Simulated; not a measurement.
## Cost against result

Saddle point of CH₅BF₂S, closed shell (BHSF₂ ([F][B]([F])[SH]) + CH₄ → CH₃BF₂ ([CH3][B]([F])[F]) + H₂S; bonds formed: B1–C6, S2–H5; bonds broken: B1–S2, H5–C6), PBE0-D4/def2-TZVP structure:

```xyz
10
angstrom
B 0.1446 -0.7120 -0.3890
S 1.1948 0.6875 -1.5175
F -0.7043 -1.3348 -1.2285
F 1.0103 -1.4524 0.3291
H 0.0867 0.7240 -0.2892
C -0.7980 0.2725 0.7232
H 2.1912 0.7751 -0.6211
H -1.2618 -0.6318 1.1294
H -0.2641 0.7708 1.5323
H -1.5993 0.9009 0.3313
```

Barriers are electronic and count from the start structure reached by relaxing down the imaginary mode.

Program: an electronic-structure code. Basis: as named in each row. Cores are frozen in the correlated methods. B3LYP uses VWN-RPA correlation. Extrapolation: Hartree–Fock as exp(−7.88 √X), correlation as X^−2.97.

Times are rough, for one single point on 4 threads of a shared host (Intel Xeon).

The estimate by CCSD(T) at an estimated basis limit (MP2 extrapolated from triple and quadruple zeta, plus CCSD(T) − MP2 in triple zeta) is 217.7 kJ/mol.

```
      method       basis  time (s)  barrier (kJ/mol)  method less estimate
          HF      STO-3G   under 1             432.2                 214.5
      PBE-D4      STO-3G   under 1             298.6                  80.9
       SPW92    def2-SVP   under 1             122.9                 -94.7
    B3LYP-D4       6-31G         2             221.1                   3.4
      PBE-D4    def2-SVP         2             166.0                 -51.7
     PBE0-D4    def2-SVP         2             182.9                 -34.8
       SPW92  def2-TZVPP         2             135.4                 -82.2
      PBE-D4  def2-TZVPP         3             177.3                 -40.4
     BLYP-D4  def2-TZVPP         3             207.4                 -10.3
    BHLYP-D4  def2-TZVPP         4             238.6                  21.0
    B3LYP-D4  def2-TZVPP         5             217.6                  -0.1
     PBE0-D4  def2-TZVPP         5             192.8                 -24.8
     wB97M-V    def2-SVP         6             198.8                 -18.9
CAM-B3LYP-D4  def2-TZVPP         6             221.5                   3.8
   r2SCAN-D4  def2-TZVPP         6             190.3                 -27.3
  r2SCAN0-D4  def2-TZVPP         7             201.1                 -16.6
     CCSD(T)    def2-SVP         8             229.1                  11.4
  RPA on PBE  def2-TZVPP         8             221.2                   3.6
      B2PLYP  def2-TZVPP         8             223.2                   5.5
    PBE-QIDH  def2-TZVPP         9             206.8                 -10.9
      B97M-V  def2-TZVPP        10             211.8                  -5.8
     wB97X-V  def2-TZVPP        12             216.6                  -1.1
     wB97M-V  def2-TZVPP        12             213.2                  -4.5
         MP2  def2-QZVPP        36             209.5                  -8.2
     CCSD(T)  def2-TZVPP       150             220.8                   3.1
```

All methods are single points on the PBE0-D4 structures.

No T1 diagnostic of these runs exceeds 0.012.

Labels in which every atom is bracketed show which atoms are joined, not bond orders.
